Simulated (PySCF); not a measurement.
Here is a job for PySCF.
```python
from pyscf import gto, scf, dft

mol = gto.Mole()
mol.atom = '''
    S     0.105582   -0.001908    0.046136
    H    -0.318222    0.997054   -0.765660
    H    -0.350826   -0.980451   -0.772822
    H    -1.020267    0.013923    0.800299
'''
mol.basis = 'cc-pvdz'
mol.charge = 1
mol.spin = 0
mol.verbose = 4
mol.build()

mf = dft.RKS(mol)
mf.xc = 'pbe0'
mf.kernel()
```

Q: What total energy does PySCF with PBE0/cc-pVDZ give?

A: -399.5265 Eh

Q: What is the computed HOMO-LUMO gap (PBE0/cc-pVDZ)?

A: 11.45 eV

Q: Predict the Mulliken (on the basis functions themselves) charges in atom order from PBE0/cc-pVDZ.

A: S1 0.33, H2 0.22, H3 0.22, H4 0.22

Q: What is the computed HOMO energy (PBE0/cc-pVDZ)?

A: -18.22 eV

Q: What number of basis functions does PBE0/cc-pVDZ give?

A: 33

Q: What nuclear repulsion energy does PBE0/cc-pVDZ give?

A: 19.5458 Eh
